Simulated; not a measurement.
Basis sets compared for Mo(CtBu)(OH)3 (C5H12MoO3). Charge 0, multiplicity 1. Geometry PBE-D4/def2-SVP. The program on 4 threads of Arm Neoverse N1 on a shared host; times are rough, and most runs start from earlier orbitals.

Cartesian coordinates in Å:
```
Mo -1.843 -1.253 -0.110
C -0.407 -0.288 -0.016
C 0.808 0.575 0.033
C 2.065 -0.323 0.100
C 0.844 1.441 -1.247
C 0.733 1.477 1.285
H 2.055 -0.955 1.011
H 2.983 0.301 0.125
H 2.121 -0.990 -0.784
H 1.742 2.096 -1.241
H -0.056 2.084 -1.313
H 0.879 0.807 -2.155
H 0.701 0.870 2.212
H -0.177 2.110 1.261
H 1.622 2.141 1.334
O -1.878 -1.682 -1.984
H -2.611 -2.297 -2.198
O -3.164 -0.011 0.528
H -4.046 -0.434 0.609
O -1.593 -2.763 1.020
H -0.777 -2.907 1.531
```

In the def2 sets Mo takes a core potential; there is no spin–orbit coupling. HSE06 is defined as in plane-wave codes, on full-range PBE exchange. The restricted singlet is unstable towards broken spin symmetry in Hartree–Fock (as tested in another run); at PBE-D4/def2-SVP, PBE-D4/def2-TZVP, PBE-D4/def2-TZVPD, PBE0-D4/def2-SVP and others this wasn't settled.

Binding counts from free atoms (Mo septet, C triplet, H doublet, O triplet) in the same basis, without a counterpoise term.

```json
{"level": "PBE-D4/def2-SVP", "functions": "203", "energy (Eh)": "-490.9429", "HOMO (eV)": "-5.19", "LUMO (eV)": "-1.61", "binding per atom (eV)": "4.35", "wall time": "6 s"}
{"level": "PBE-D4/def2-TZVP", "functions": "360", "energy (Eh)": "-491.4538", "HOMO (eV)": "-5.34", "LUMO (eV)": "-1.79", "binding per atom (eV)": "4.31", "wall time": "12 s"}
{"level": "PBE0-D4/def2-SVP", "functions": "203", "energy (Eh)": "-490.9040", "HOMO (eV)": "-6.50", "LUMO (eV)": "-0.78", "binding per atom (eV)": "4.20", "wall time": "9 s"}
{"level": "PBE0-D4/def2-TZVP (with forces)", "functions": "360", "energy (Eh)": "-491.4095", "HOMO (eV)": "-6.59", "LUMO (eV)": "-0.90", "binding per atom (eV)": "4.16", "wall time": "30 s"}
{"level": "HSE06-D4/def2-TZVP", "functions": "360", "energy (Eh)": "-491.3860", "HOMO (eV)": "-6.19", "LUMO (eV)": "-1.28", "binding per atom (eV)": "4.16", "wall time": "21 s"}
```

Q: Estimate the rows for PBE-D4/def2-TZVPD, PBE0-D4/def2-TZVPD, HSE06-D4/def2-TZVPD.

A: 
| level | functions | energy (Eh) | HOMO (eV) | LUMO (eV) | binding per atom (eV) | wall time |
| --- | --- | --- | --- | --- | --- | --- |
| PBE-D4/def2-TZVPD | 453 | -491.4598 | -5.40 | -1.86 | 4.31 | 20 s |
| PBE0-D4/def2-TZVPD | 453 | -491.4149 | -6.63 | -0.95 | 4.16 | 33 s |
| HSE06-D4/def2-TZVPD | 453 | -491.3914 | -6.23 | -1.33 | 4.17 | 36 s |
